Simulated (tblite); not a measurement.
Parent: `[CH3:1][C@H:2]([SiH3:3])[SiH2:4][CH2:5][SiH3:6]` with C1–C2–Si4–C5 -179°, C2–Si4–C5–Si6 173°, C3H14Si3.

The geometries are computed with GFN2-xTB (gas phase). One conformer each, not checked by frequencies here.

| coordinate of the parent | value |
| --- | --- |
| C1–C2 | 1.529 Å |
| C2–Si3 | 1.904 Å |
| C2–Si4 | 1.908 Å |
| Si4–C5 | 1.897 Å |
| C5–Si6 | 1.895 Å |
| C1–C2–Si3 | 110.5° |
| C1–C2–Si4 | 110.3° |
| Si3–C2–Si4 | 114.1° |
| C2–Si4–C5 | 110.9° |
| Si4–C5–Si6 | 115.0° |

Problem. How does the shared frame change in `[CH3:1][SiH2:2][C@H:3]([CH3:4])[SiH2:5][CH2:6][SiH3:7]` with C1–Si2–C3–C4 -177°, Si2–C3–Si5–C6 178°, C3–Si5–C6–Si7 -179°, C4H16Si3? Atoms pair as C1 = C4, C2 = C3, Si3 = Si2, Si4 = Si5, C5 = C6, Si6 = Si7 (parent first).

Solution. 
```json
{"parent": "C1–C2", "relative": "C4–C3", "value in the relative": "1.529 Å", "change": "0.000"}
{"parent": "C2–Si3", "relative": "C3–Si2", "value in the relative": "1.907 Å", "change": "+0.003"}
{"parent": "C2–Si4", "relative": "C3–Si5", "value in the relative": "1.909 Å", "change": "+0.001"}
{"parent": "Si4–C5", "relative": "Si5–C6", "value in the relative": "1.901 Å", "change": "+0.004"}
{"parent": "C5–Si6", "relative": "C6–Si7", "value in the relative": "1.896 Å", "change": "+0.001"}
{"parent": "C1–C2–Si3", "relative": "C4–C3–Si2", "value in the relative": "110.0°", "change": "-0.5"}
{"parent": "C1–C2–Si4", "relative": "C4–C3–Si5", "value in the relative": "111.4°", "change": "+1.1"}
{"parent": "Si3–C2–Si4", "relative": "Si2–C3–Si5", "value in the relative": "113.1°", "change": "-1.0"}
{"parent": "C2–Si4–C5", "relative": "C3–Si5–C6", "value in the relative": "111.2°", "change": "+0.3"}
{"parent": "Si4–C5–Si6", "relative": "Si5–C6–Si7", "value in the relative": "114.6°", "change": "-0.4"}
```

Of the parent's bonds, C2–Si3 and Si4–C5 change most and about equally (+0.003 to +0.004 Å). Bonds of the relative outside the shared frame: C1–Si2 1.895 Å. Point group C1 → C1.

Problem. How does the shared frame change in `[CH3:1][C@H:2]([SiH2:3][Cl:4])[SiH2:5][CH2:6][SiH3:7]` with C1–C2–Si3–Cl4 174°, C1–C2–Si5–C6 -54°, C2–Si5–C6–Si7 -179°, C3H13ClSi3? Atoms pair as C1 = C1, C2 = C2, Si3 = Si3, Si4 = Si5, C5 = C6, Si6 = Si7 (parent first).

Solution. 
```csv
parent,relative,value in the relative,change
C1–C2,C1–C2,1.531 Å,+0.002
C2–Si3,C2–Si3,1.900 Å,-0.004
C2–Si4,C2–Si5,1.917 Å,+0.009
Si4–C5,Si5–C6,1.898 Å,+0.001
C5–Si6,C6–Si7,1.897 Å,+0.002
C1–C2–Si3,C1–C2–Si3,110.2°,-0.3
C1–C2–Si4,C1–C2–Si5,111.4°,+1.1
Si3–C2–Si4,Si3–C2–Si5,112.9°,-1.2
C2–Si4–C5,C2–Si5–C6,110.3°,-0.6
Si4–C5–Si6,Si5–C6–Si7,114.5°,-0.5
```

Of the parent's bonds, C2–Si4 changes most (+0.009 Å). Bonds of the relative outside the shared frame: Si3–Cl4 2.016 Å. Point group C1 → C1.

Problem. How does the shared frame change in `[CH3:1][C@@H:2]([SiH2:3][C:4]#[N:5])[SiH2:6][CH2:7][SiH3:8]` with C1–C2–Si3–C4 -168°, C1–C2–Si6–C7 173°, C2–Si6–C7–Si8 178°, C4H13NSi3? Atoms pair as C1 = C1, C2 = C2, Si3 = Si3, Si4 = Si6, C5 = C7, Si6 = Si8 (parent first).

Solution. 
```tsv
parent	relative	value in the relative	change
C1–C2	C1–C2	1.529 Å	0.000
C2–Si3	C2–Si3	1.901 Å	-0.003
C2–Si4	C2–Si6	1.917 Å	+0.009
Si4–C5	Si6–C7	1.892 Å	-0.005
C5–Si6	C7–Si8	1.897 Å	+0.002
C1–C2–Si3	C1–C2–Si3	109.9°	-0.6
C1–C2–Si4	C1–C2–Si6	110.0°	-0.3
Si3–C2–Si4	Si3–C2–Si6	114.0°	-0.1
C2–Si4–C5	C2–Si6–C7	111.1°	+0.2
Si4–C5–Si6	Si6–C7–Si8	114.8°	-0.2
```

Of the parent's bonds, C2–Si4 changes most (+0.009 Å). Bonds of the relative outside the shared frame: Si3–C4 1.868, C4≡N5 1.146 Å. Point group C1 → C1.

Run times: 4 timed runs behind this (GFN2-xTB geometry optimisation; inputs of 20 to 23 atoms) needed 2.5 to 3.3 s of wall time each, on one thread of Arm Neoverse N1. The hosts were shared with other jobs.
